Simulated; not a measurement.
Input:

Input:
```yaml
crystal:
  periodic: [false, false, false]
  atoms:
    - {symbol: Al, position_ang: [-0.00000000, -0.00000000, -1.10003188]}
    - {symbol: O, position_ang: [-0.00000000, -0.00000000, -2.80814738]}
    - {symbol: Br, position_ang: [0.00000000, 0.00000000, 1.05044553]}
basis:
  gaussian:
    orbitals: def2-TZVPD
hamiltonian:
  xc: {name: BHLYP}
total_charge: 1
magnetization: {spin_polarized: true, initial_magnetization: 1}
output: {forces: true}
```

**Question.** Predict the final energy.

**Answer.** -2891.51028 Eh (BHLYP/def2-TZVPD). The basis has 140 functions.
